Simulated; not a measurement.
Ionisation ladder of indium, from In20+ to In31+. Each ion is in the ground configuration listed by NIST, and IE = E(next ion) - E(this ion). All-electron calculation, Dirac Kohn-Sham, LDA (Slater exchange, Perdew-Wang correlation), spin-unpolarised, spherical densities, finite nucleus; open shells are shared between the two j in proportion to 2j + 1; Fermi nuclear charge, rms radius 4.6156 fm. Program: a radial shooting solver on a logarithmic mesh with Libxc functionals.

| species | configuration | IE, Delta-SCF (eV) | -e(HOMO) (eV) | HOMO | IE, NIST (eV) | kind | error (eV) |
|---|---|---|---|---|---|---|---|
| In20+ | [Ar] 3d10 4s1 | 595.64 | 581.01 | 4s1/2 | 593.4 | semi-emp. | +2.3 |
| In21+ | [Ar] 3d10 | 1047.6 | 1009.8 | 3d5/2 | 1043 | theory | +4.6 |
| In22+ | [Ar] 3d9 | 1117.5 | 1078.9 | 3d5/2 | 1109 | theory | +8.5 |
| In23+ | [Ar] 3d8 | 1189.1 | 1149.5 | 3d5/2 | 1181 | theory | +8.1 |
| In24+ | [Ar] 3d7 | 1262.2 | 1221.7 | 3d5/2 | 1255 | theory | +7.2 |
| In25+ | [Ar] 3d6 | 1336.9 | 1295.5 | 3d5/2 | 1328 | theory | +8.9 |
| In26+ | [Ar] 3d5 | 1413.0 | 1370.8 | 3d5/2 | 1413 | theory | 0.0 |
| In27+ | [Ar] 3d4 | 1490.7 | 1447.6 | 3d5/2 | 1496 | theory | -5.3 |
| In28+ | [Ar] 3d3 | 1569.9 | 1525.9 | 3d5/2 | 1575 | theory | -5.1 |
| In29+ | [Ar] 3d2 | 1650.5 | 1605.7 | 3d5/2 | 1659 | theory | -8.5 |
| In30+ | [Ar] 3d1 | 1732.5 | 1686.8 | 3d5/2 | 1738 | theory | -5.5 |
| In31+ | [Ar] | 1982.4 | 1928.7 | 3p3/2 | 1961 | semi-emp. | +21.4 |

Reference values: NIST Atomic Spectra Database (exp. = measured, semi-emp. = semi-empirical, theory = theoretical value adopted there). The ionisation energy per charge of the ion left behind rises most, in proportion, at In21+ ([Ar] 3d10), from 28.364 to 47.618 eV. Spin polarisation and multiplet splitting are left out, so open shells lie too high by an amount that depends on their filling. Sharing an open shell by 2j + 1 raises it above the true ground level by a part of the spin-orbit splitting, which enters the differences from NIST.

Beside tabulated values, note that spin-unpolarised runs miss the spin-polarisation part of the exchange energy of open shells.

Timing: 13 timed runs behind this took 0.05 to 2.7 s of wall time each (median 0.06 s), on one thread (processor not recorded).
